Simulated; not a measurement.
Results of a calculation; reference values are marked as such.
Cl, configuration [Ne] 3s1 3p5 4s1 (not the ground configuration).

Level of theory: Dirac Kohn-Sham, PBE, spin-unpolarised, spherical densities, point nucleus; open shells are shared between the two j in proportion to 2j + 1 (a radial shooting solver on a logarithmic mesh with Libxc functionals).

Energy parts (Ry):
| part | energy |
|---|---|
| total | -921.20841 |
| kinetic | 926.03104 |
| electron-nucleus | -2189.35493 |
| Hartree | 397.63775 |
| exchange-correlation | -55.52227 |

Orbitals (lengths in bohr, moments of r in powers of bohr; <r^-3> diverges for s and p1/2):
orbital,occ.,eigenvalue (Ry),<r^-3>,<r^4>,<r>,<r^2>
1s1/2,2,-202.8416,-,0.0003202,0.09096,0.01113
2s1/2,2,-19.19691,-,0.09888,0.4439,0.2342
2p1/2,2,-14.79244,-,0.08940,0.4051,0.2045
2p3/2,4,-14.66760,101.4,0.09119,0.4074,0.2067
3s1/2,1,-1.99780,-,10.77,1.486,2.552
3p1/2,1.66667,-1.07134,-,21.45,1.701,3.429
3p3/2,3.33333,-1.06076,8.662,21.85,1.709,3.460
4s1/2,1,-0.15875,-,1885,5.429,33.89

The highest occupied level is 4s1/2 at -2.160 eV. The density falls to 0.001 e/bohr^3 at r = 4.48 bohr.

Timing: the run behind this took 0.1 s on one thread (processor not recorded).
